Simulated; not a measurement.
```yaml
crystal:
  periodic: [true, true, true]
  atoms:
    - {symbol: C, position_ang: [-1.830933, 0.582743, 0.732573]}
    - {symbol: Al, position_ang: [-0.137142, 0.770113, -0.226540]}
    - {symbol: C, position_ang: [1.563123, 1.158337, 0.657916]}
    - {symbol: Cl, position_ang: [-0.294304, 1.441284, -2.260430]}
    - {symbol: As, position_ang: [0.286721, -1.816882, -0.891375]}
    - {symbol: H, position_ang: [-1.728599, -0.027825, 1.635440]}
    - {symbol: H, position_ang: [-2.194804, 1.565671, 1.050965]}
    - {symbol: H, position_ang: [-2.614520, 0.140245, 0.111293]}
    - {symbol: H, position_ang: [2.420787, 0.995896, -0.000739]}
    - {symbol: H, position_ang: [1.708054, 0.553800, 1.558998]}
    - {symbol: H, position_ang: [1.595311, 2.208204, 0.968841]}
    - {symbol: H, position_ang: [-0.628855, -2.913888, -0.404259]}
    - {symbol: H, position_ang: [1.585303, -2.506968, -0.550784]}
    - {symbol: H, position_ang: [0.256757, -2.179929, -2.352999]}
basis:
  gaussian: {orbitals: aug-cc-pVDZ, nuclear_model: gaussian}
hamiltonian: {xc: {name: B2PLYP}}
accuracy: high
```

```sh
$ dft run in.yaml --threads 4 --pin off --events-out ev --progress --plain --max-ram 11315MiB
```

It prints (some lines left out):

```
Error: YAML parse error: error: line 2 column 3: crystal: missing field `lattice` (a structure is typed as `lattice` and `atoms`, a molecule's as `atoms` in Å alone, or read from a run's directory, `checkpoint`)
 --> <input>:2:3
1 | crystal:
2 |   periodic: [true, true, true]
3 |   atoms:
4 |     - {symbol: C, position_ang: [-1.830933, 0.582743, 0.732573]}
```

**Question.** What is wrong with this run?

**Answer.** The molecule is marked periodic without a cell. The input was rejected before any iteration.
